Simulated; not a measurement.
Ideal-gas functions of GeH$_{4}$Se$_{3}$, SMILES `[SeH][GeH]([SeH])[SeH]` at 400 K and 1 bar, from a frequency run at PBE0-D4/def2-TZVP.

Molar mass 313.52 g/mol, point group C3 (symmetry number 3), electronic degeneracy 1, moments of inertia 627.373, 627.521, 1163.092 u Å². Harmonic wavenumbers (cm⁻¹, unscaled): 68, 68, 102, 138, 138, 227, 255, 309, 309, 619, 619, 638, 700, 701, 2129, 2430, 2431, 2431.

Use S(trans) = R[1.5 ln M + 2.5 ln T − 1.1517]; rotational temperatures θ = 24.2544 K / I; S(rot) = R[ln(√π/σ · √(T³/θAθBθC)) + 1.5]; for each mode x = 1.438777 ν̃/T, S = R[x/(eˣ − 1) − ln(1 − e⁻ˣ)] and H = RT x/(eˣ − 1); 1 cm⁻¹ = 0.0119627 kJ/mol; R = 8.31446 J/(mol·K).

Task: By hand: the entropy, in J/(mol·K).

Result: Translation 186.6. Rotation: θ = 0.0387, 0.0387, 0.0209 K, giving 125.9. Vibration, mode by mode: 20.04, 20.04, 16.70, 14.22, 14.22, 10.23, 9.32, 7.85, 7.85, 3.19, 3.19, 3.02, 2.54, 2.53, 0.03, 0.01, 0.01, 0.01, in all 135.0. Electronic 0.0. Sum 447.5 J/(mol·K).

Task: By hand: H − E and G − E in kJ/mol, counted from the electronic energy.

Result: Zero-point energy ½ × 14312 × 0.0119627 = 85.6; thermal vibration 25.7; translation, rotation and pV give 4 RT = 13.3. H − E = 124.6 kJ/mol, and G − E = 124.6 − 400 × 447.5/1000 = -54.4 kJ/mol.

Vibration gives 30 % of the entropy, 85.2 J/(mol·K) of it from the modes under 150 cm⁻¹: soft modes count most, and the harmonic formula is weakest for them. The sum counts one conformer and one mirror image; others add a mixing term.

Wall times of runs on this molecule (8 atoms): PBE0-D4/def2-TZVP relaxation, 6 min; PBE0-D4/def2-TZVP vibrational analysis, 6.1 min. They ran on 4 threads of Arm Neoverse V1. The hosts were shared, so the times are rough. The program was a development build.
